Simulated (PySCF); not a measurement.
PySCF input:

```python
from pyscf import gto, scf, dft

mol = gto.M(
    atom='''
    Si    0.00107769   -0.00268426    0.49256016
    F     1.11248875   -0.75428203   -0.38966015
    F    -1.11416515    0.75845754   -0.37654454
    ''',
    basis='def2-tzvpd',
    charge=0,
    spin=2,
    verbose=4,
)

mf = dft.UKS(mol, xc='m06l').density_fit(auxbasis='def2-universal-jkfit')
mf.grids.level = 4
mf.conv_tol = 1e-9
mf.max_cycle = 100
mf.max_memory = 1500
mf.kernel()
if not mf.converged:
    mf = mf.newton()
    mf.kernel(mf.make_rdm1())
for _ in range(2):
    mo, _, stable, _ = mf.stability(return_status=True)
    if stable:
        break
    mf.kernel(mf.make_rdm1(mo, mf.mo_occ))
mf.analyze()
```

Task: Which total energy does the run end on?

Result: -489.21596 Eh (M06-L/def2-TZVPD).

This is an excited triplet: at this geometry the singlet lies 3.07 eV lower at RI-MP2/CBS(aug-cc-pV(T+d)Z,aug-cc-pV(Q+d)Z)+[CCSD(T)-MP2]/aug-cc-pV(T+d)Z.
